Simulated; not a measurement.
Ts, 117 electrons, occupied as [Rn] 5f14 6d10 7s1.75 7p5.25 (fractional occupations, a model configuration). All-electron calculation, scalar-relativistic Kohn-Sham, BP86, spin-polarised, spherical densities, point nucleus; open shells are filled with parallel spins first (spin-orbit coupling, left out, can overturn this in heavy ions). Program: a radial shooting solver on a logarithmic mesh with Libxc functionals.

Local quantities along the radius. ELF = 1/(1 + alpha^2) is the electron localisation function; alpha = (tau - tau_W)/tau_unif compares the Pauli kinetic energy density with that of the uniform gas (summed over spins). tau is taken from the large components.

```
   r/bohr * ELF (the largest magnitude, 1, reaches the edge; | marks zero)
0.0005044 |                                                      *
 0.000689 |                                                      *
0.0009489 |                                                      *
 0.001307 |                                                      *
 0.001785 |                                                      *
 0.002458 |                                                      *
 0.003386 |                                                     *
 0.004625 |                                                    *
  0.00637 |                                             *
 0.008702 |                            *
  0.01198 |                 *
   0.0165 |                         *
  0.02255 |                                      *
  0.03105 |                                       *
  0.04242 |                        *
  0.05841 |                    *
  0.08044 |                                    *
   0.1099 |                             *
   0.1513 |                    *
   0.2084 |                                     *
   0.2847 |                        *
   0.3921 |                       *
   0.5357 |                                  *
   0.7377 |                       *
    1.016 |                             *
    1.388 |                           *
    1.911 |                       *
    2.632 |                             *
    3.596 |                              *
    4.952 |              *
    6.765 |*
    9.316 *
```

On this mesh the ELF has minima near r = 0.012, 0.050, 0.13, 0.33, 0.74, 1.9 bohr, which separate the shells, and maxima near 0.026 (0.76), 0.094 (0.68), 0.21 (0.69), 0.54 (0.63), 1.2 (0.56), 3.1 (0.60).

Self-consistent cycle (total energy in hartree, residual of the potential): 1: -53193.61331, 2e+01; 2: -53195.50192, 1e+01; 3: -53190.27582, 2e+00; 4: -53189.19817, 3e-01; 5: -53189.22848, 2e-02; 6: -53189.24273, 3e-03; 7: -53189.24345, 4e-04; 8: -53189.24357, 2e-04; 9: -53189.24355, 7e-05; 10: -53189.24356, 2e-05; 11: -53189.24356, 3e-07; 12: -53189.24356, 5e-08; 13: -53189.24356, 3e-08; 14: -53189.24356, 3e-09.

Time and hardware: the run behind this needed 0.47 s (wall time) on one thread (processor not recorded).
